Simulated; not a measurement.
Pu IV, configuration [Rn] 5f5 (the NIST ground configuration).

Calculated with a radial shooting solver on a logarithmic mesh with Libxc functionals: scalar-relativistic Kohn-Sham, PBE, spin-polarised, spherical densities, point nucleus; open shells are filled with parallel spins first (spin-orbit coupling, left out, can overturn this in heavy ions).

Energy parts (hartree):
| part | energy |
|---|---|
| total | -29569.7246 |
| kinetic | 35163.0292 |
| electron-nucleus | -75124.4255 |
| Hartree | 10881.8478 |
| exchange-correlation | -490.1761 |

Orbitals (lengths in bohr, moments of r in powers of bohr; <r^-3> diverges for s and p1/2; r(max) is where P^2 peaks; r(90%) holds 90 % of the orbital's charge):
| orbital | occ. | eigenvalue (hartree) | r(90%) | <r^-3> | r(max) | <r^2> |
|---|---|---|---|---|---|---|
| 1s down | 1 | -4499.504 | 0.0245 | - | 0.007795 | 0.0002455 |
| 1s up | 1 | -4499.504 | 0.0245 | - | 0.007795 | 0.0002455 |
| 2s up | 1 | -849.0064 | 0.0867 | - | 0.04666 | 0.003660 |
| 2s down | 1 | -849.0060 | 0.0867 | - | 0.04666 | 0.003660 |
| 2p up | 3 | -699.3969 | 0.0851 | 52130 | 0.04016 | 0.003317 |
| 2p down | 3 | -699.3966 | 0.0851 | 52130 | 0.04016 | 0.003317 |
| 3s up | 1 | -216.5665 | 0.210 | - | 0.1323 | 0.02345 |
| 3s down | 1 | -216.5473 | 0.210 | - | 0.1323 | 0.02345 |
| 3p up | 3 | -175.2860 | 0.221 | 12750 | 0.1357 | 0.02540 |
| 3p down | 3 | -175.2658 | 0.221 | 12750 | 0.1357 | 0.02540 |
| 3d up | 5 | -140.8280 | 0.208 | 1388 | 0.1110 | 0.02119 |
| 3d down | 5 | -140.8124 | 0.208 | 1388 | 0.1110 | 0.02119 |
| 4s up | 1 | -56.59134 | 0.442 | - | 0.2942 | 0.1077 |
| 4s down | 1 | -56.57889 | 0.442 | - | 0.2942 | 0.1078 |
| 4p up | 3 | -43.12778 | 0.482 | 3392 | 0.3157 | 0.1266 |
| 4p down | 3 | -43.11756 | 0.482 | 3391 | 0.3157 | 0.1266 |
| 4d up | 5 | -30.04353 | 0.512 | 337.9 | 0.3185 | 0.1378 |
| 4d down | 5 | -30.03228 | 0.511 | 337.8 | 0.3186 | 0.1378 |
| 4f up | 7 | -16.32726 | 0.526 | 76.23 | 0.2755 | 0.1354 |
| 4f down | 7 | -16.30896 | 0.526 | 76.22 | 0.2756 | 0.1353 |
| 5s up | 1 | -13.43860 | 0.902 | - | 0.6084 | 0.4569 |
| 5s down | 1 | -13.37613 | 0.899 | - | 0.6076 | 0.4549 |
| 5p up | 3 | -9.24342 | 1.03 | 819.3 | 0.6776 | 0.5838 |
| 5p down | 3 | -9.16006 | 1.02 | 826.5 | 0.6763 | 0.5806 |
| 5d up | 5 | -4.94632 | 1.22 | 67.07 | 0.7632 | 0.8060 |
| 5d down | 5 | -4.84253 | 1.22 | 67.84 | 0.7608 | 0.8016 |
| 6s up | 1 | -2.81207 | 1.97 | - | 1.285 | 2.168 |
| 6s down | 1 | -2.70667 | 1.99 | - | 1.289 | 2.203 |
| 6p up | 3 | -1.78578 | 2.44 | 138.2 | 1.533 | 3.244 |
| 6p down | 3 | -1.70549 | 2.48 | 131.7 | 1.546 | 3.342 |
| 5f up | 5 | -1.08383 | 2.04 | 7.207 | 0.9808 | 1.979 |
| 5f down | 0 | -0.97711 | 2.11 | 7.041 | 0.9788 | 2.099 |

The highest occupied level is 5f up at -29.493 eV. Spin moment in Bohr magnetons: 5. The density falls to 0.001 e/bohr^3 at r = 3.51 bohr. For comparison, the ionisation energy in NIST's Atomic Spectra Database is 35.0 eV (semi-empirical). In exact Kohn-Sham theory the highest level is minus the ionisation energy, but local and semilocal functionals leave it too shallow, through self-interaction and a potential that decays too fast; potentials with the right tail come closer. Summed over all electrons, <r^2> = 51.15 bohr^2, which gives a Langevin (diamagnetic) susceptibility term of -40.5 x 10^-6 cm^3/mol.

The calculation behind this took 5.2 s on one thread (processor not recorded).
